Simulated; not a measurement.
Polarisability of the actinium ion Ac+, [Rn] 7s2, at imaginary frequency. All-electron calculation, scalar-relativistic Kohn-Sham, LB94 model potential, spin-polarised, spherical densities, finite nucleus; Fermi nuclear charge, rms radius 5.6697 fm. Program: a radial shooting solver on a logarithmic mesh with Libxc functionals. Response by self-consistent Sternheimer equations with the Hartree and adiabatic LDA kernel, the relativistic mass of each level held fixed and spin-orbit coupling left out.

| w (hartree) | alpha1(iw) (bohr^3) | alpha2(iw) (bohr^5) |
|---|---|---|
| 0.00266 | 83.06 | 2772 |
| 0.0143 | 82.60 | 2419 |
| 0.0360 | 80.15 | 1565 |
| 0.0697 | 73.19 | 988.8 |
| 0.118 | 60.36 | 720.4 |
| 0.186 | 44.28 | 548.9 |
| 0.280 | 29.88 | 398.1 |
| 0.413 | 19.55 | 265.6 |
| 0.605 | 12.75 | 163.7 |
| 0.892 | 8.138 | 94.09 |
| 1.35 | 4.893 | 50.02 |
| 2.12 | 2.683 | 23.79 |
| 3.59 | 1.288 | 9.522 |
| 6.94 | 0.4784 | 2.875 |
| 17.5 | 0.1092 | 0.4974 |

Static values: alpha1 = 83.08 bohr^3 (12.31 angstrom^3; uncoupled 142.9), alpha2 = 2788 bohr^5, alpha3 = 28710 bohr^7. C6 = 1111, C8 = 89680, triple-dipole C9 = 64490 atomic units. One-pole (London) frequency 4 C6 / (3 alpha1^2) = 0.215 hartree, against 0.472 for minus the highest occupied eigenvalue.

Time and hardware: the run behind this took 3.9 s (wall time) on one thread (processor not recorded).
